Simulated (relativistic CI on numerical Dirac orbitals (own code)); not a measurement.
Radial Dirac CI calculation of Mt2+.

Command:

```sh
python run_levels.py task.json out
```

Input:

```
atom Mt  Z=109  charge=2  electrons=107
nucleus A=277  rms_radius_fm=60.1962
hamiltonian dirac-coulomb  breit=on  qed=on  c_scale=1
orbitals kli  potential=per-configuration
slater_scale 1
correlation none
mixing on
grid step=0.0125 r_max=107.9
scf mixing=0.4 start=green max_iterations=69 tolerance=2e-08 node_fill=0.05
configurations
  [Rn] 5f14 6d5 7s2
  [Rn] 5f14 6d6 7s
end
```

Output:

```
SCF 1: [Rn] 5f14 6d5 7s2
 iter      energy (Ha)   residual   last orbital (Ha)
    1    -42483.533255   3.03e+00     -1.70057
    2    -42537.713806   1.32e+00     -1.10708
    3    -42542.909333   4.68e-01     -0.97577
    4    -42543.726754   1.35e-01     -0.98956
    5    -42543.750375   2.53e-02     -0.97256
    6    -42543.749736   1.23e-02     -0.96835
    7    -42543.753182   1.79e-03     -0.97078
    8    -42543.752911   4.45e-04     -0.97054
    9    -42543.752892   1.56e-04     -0.97038
   10    -42543.752862   1.02e-05     -0.97035
   11    -42543.752861   8.31e-07     -0.97035
   12    -42543.752861   1.45e-07     -0.97035
   13    -42543.752861   4.27e-09     -0.97035
SCF 2: [Rn] 5f14 6d6 7s
 iter      energy (Ha)   residual   last orbital (Ha)
    1    -42482.392446   3.04e+00     -1.70057
    2    -42537.838235   1.32e+00     -1.09116
    3    -42542.997064   4.71e-01     -0.95669
    4    -42543.827697   1.37e-01     -0.96965
    5    -42543.854755   2.20e-02     -0.95109
    6    -42543.855181   1.38e-02     -0.94822
    7    -42543.857825   3.27e-03     -0.94994
    8    -42543.858063   2.24e-03     -0.95011
    9    -42543.858640   2.95e-04     -0.95044
   10    -42543.858590   9.71e-06     -0.95036
   11    -42543.858593   2.47e-06     -0.95036
   12    -42543.858593   1.16e-07     -0.95036
   13    -42543.858593   1.00e-07     -0.95036
   14    -42543.858593   6.01e-08     -0.95036
   15    -42543.858593   1.69e-09     -0.95036
orbital energies (Ha): 5f5/2 -2.8728  5f7/2 -2.6923  6s -4.5355  6p1/2 -3.6617  6p3/2 -2.5153  6d3/2 -1.1119  6d5/2 -1.0131  7s -0.9703
configuration averages (Ha): Dirac-Coulomb, Breit, QED
  6d5 7s2                     -42543.752861   65.165329   36.662336
  6d6 7s                      -42543.858593   65.164434   36.660846
levels: no., configuration, term, J, E (cm-1), weight
   1 6d6 7s                 6D   9/2              0.0  0.76
   2 6d6 7s                 6D   5/2           7123.9  0.46
   3 6d6 7s                 6D   7/2           8374.1  0.80
   4 6d6 7s                 6D   3/2          11849.6  0.65
   5 6d6 7s                 6D   1/2          13776.3  0.70
   6 6d5 7s2                6S   5/2          18873.5  0.24
   7 6d6 7s                 4D   7/2          19154.6  0.22
   8 6d6 7s                 4G   9/2          21470.5  0.28
   9 6d6 7s                 2D   3/2          25362.8  0.27
  10 6d6 7s                 4G   11/2         25711.8  0.52
  11 6d5 7s2                6S   5/2          26819.7  0.34
  12 6d6 7s                 4H   13/2         27441.9  0.85
  13 6d6 7s                 4D   7/2          28451.8  0.45
  14 6d6 7s                 4G   5/2          29841.7  0.26
lowest total energy -42442.252676 Ha
end: converged
```

Against the reference input this run has: nuclear radius 60.1962 fm. The reference run ends at -43801.937643 Ha with Breit and QED terms. The iteration limit was 69 against 150. With a changed speed of light or nuclear radius the levels are not those of the real ion, and the QED model is not rescaled. This setting is bad on purpose; its numbers may not be properties of the ion.

With so few configurations and no correlation the model can put configurations in the wrong order. Terms and fine structure of an open d or f shell near neutrality can be off by tens of per cent either way.
